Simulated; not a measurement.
Values are calculated unless marked as measured or tabulated.
Excited configurations of the mendelevium ion Md2+: one electron is placed in a higher orbital outside [Rn] 5f12. The ground configuration is [Rn] 5f13. Code: a radial shooting solver on a logarithmic mesh with Libxc functionals. Model: Dirac Kohn-Sham, PBEsol, spin-unpolarised, spherical densities, finite nucleus; open shells are shared between the two j in proportion to 2j + 1; Fermi nuclear charge, rms radius 5.89 fm (estimated from 0.836 A^(1/3) + 0.57 fm). Excitation = E - E(ground); binding = E(ion) - E, where the ion is the core of charge +3; n* = 3/sqrt(2 binding) in atomic units, and the quantum defect is n - n*. Eigenvalue and <r> are those of j = l + 1/2.

| outer orbital | excitation (eV) | binding (eV) | n* | eigenvalue (eV) | <r> (bohr) |
|---|---|---|---|---|---|
| 6d | 8.692 | 18.947 | 2.542 | -14.163 | 2.552 |
| 6f | 19.864 | 7.774 | 3.969 | -6.182 | 5.878 |
| 7s | 6.460 | 21.178 | 2.405 | -17.750 | 3.059 |
| 7p | 12.634 | 15.005 | 2.857 | -11.860 | 4.147 |
| 7d | 18.371 | 9.268 | 3.635 | -7.642 | 5.924 |
| 7f | 22.460 | 5.178 | 4.863 | -4.271 | 10.07 |

The Delta-SCF ionisation energy is 27.638 eV (NIST Atomic Spectra Database: 24.3 eV, semi-empirical). Self-interaction in the functional shifts the binding energies and quantum defects, so they are the method's values and not measured ones. Spin polarisation and multiplet splitting are left out, so open shells lie too high by an amount that depends on their filling. Sharing an open shell by 2j + 1 raises it above the true ground level by a part of the spin-orbit splitting, which enters the differences from NIST.

Beside tabulated values, note that spin-unpolarised runs miss the spin-polarisation part of the exchange energy of open shells.

Cost: 8 timed runs behind this took 0.21 to 0.25 s of wall time each (median 0.23 s), on one thread (processor not recorded).
